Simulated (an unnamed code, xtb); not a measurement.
## Two structures of CFGaO2

Structure a is a singlet given by its coordinates and structure b is `[F][Ga]1[O][C][O]1`, a triplet. Both are isolated molecules in the gas phase, relaxed with r2SCAN-D4/def2-SVP.

a (Å):

```yaml
atoms:
  - { symbol: C, position_ang: [1.1908, -2.0829, -0.8802] }
  - { symbol: F, position_ang: [2.3074, -2.7671, -0.5562] }
  - { symbol: Ga, position_ang: [-0.0955, -2.0555, 0.6262] }
  - { symbol: O, position_ang: [1.0416, -1.5801, -1.9399] }
  - { symbol: O, position_ang: [-1.2025, -1.9988, 1.8405] }
```

Close contacts (Å): C1–F2 1.35, C1–Ga3 1.98, C1–O4 1.18, Ga3–O5 1.64.

b (Å):

| atom | x (Å) | y (Å) | z (Å) |
| --- | --- | --- | --- |
| C | 1.0914 | 0.8864 | 0.2727 |
| F | -1.7461 | 2.1834 | -1.0624 |
| Ga | -0.0065 | 2.3884 | -1.1361 |
| O | 0.7303 | 1.9847 | 0.7608 |
| O | 0.8345 | 0.5072 | -0.8956 |

Which of the two would you expect CCSD(T)/def2-SVP + ΔMP2/def2-TZVPP electronic energies to favour?

Structure b; the calculation gives E(b) − E(a) = −0.238 eV.

Level by level:

```json
{"level": "r2SCAN-D4/def2-SVP", "geometry": "r2SCAN-D4/def2-SVP", "E(b) − E(a) (eV)": "−0.497", "departure from the last row (eV)": "−0.259", "job, with rough time for the two": "optimisation, 4.1 min"}
{"level": "HF/def2-SVP", "geometry": "r2SCAN-D4/def2-SVP", "E(b) − E(a) (eV)": "−2.090", "departure from the last row (eV)": "−1.852", "job, with rough time for the two": "part of the CCSD(T) run"}
{"level": "MP2/def2-SVP", "geometry": "r2SCAN-D4/def2-SVP", "E(b) − E(a) (eV)": "−0.218", "departure from the last row (eV)": "+0.020", "job, with rough time for the two": "part of the CCSD(T) run"}
{"level": "CCSD(T)/def2-SVP", "geometry": "r2SCAN-D4/def2-SVP", "E(b) − E(a) (eV)": "−0.369", "departure from the last row (eV)": "−0.131", "job, with rough time for the two": "single point"}
{"level": "CCSD(T)/def2-SVP + ΔMP2/def2-TZVPP", "geometry": "r2SCAN-D4/def2-SVP", "E(b) − E(a) (eV)": "−0.238", "departure from the last row (eV)": "", "job, with rough time for the two": "single point, 2.3 min"}
```

The levels shown agree on the order. The largest departure from CCSD(T)/def2-SVP + ΔMP2/def2-TZVPP is that of HF/def2-SVP, 1.852 eV. Levels run at GFN2-xTB geometries aren't shown. The last row adds to CCSD(T) the change of the MP2 difference between the two basis sets, here +0.131 eV, a large step that makes the value less sure. The triplet state of b needn't be its ground state.

With harmonic frequencies from r2SCAN-D4/def2-SVP (ideal gas, rigid rotor, one conformer each, 298.15 K, 1 atm): the zero-point term adds −0.015 eV; ΔH is −0.252 and ΔG −0.273 eV.

The T1 diagnostic of structure a is large, so the coupled-cluster value is less sure. Open shells are spin-unrestricted. The correlated steps freeze 13 core orbitals; the filled d shell of Ga is correlated, in a basis made for valence electrons. ΔG holds the spin degeneracy. Codes used: unnamed code; the last row on 1 thread of Intel(R) Xeon(R) Processor @ 2.50GHz (Skylake/Cascade Lake) on a shared host.
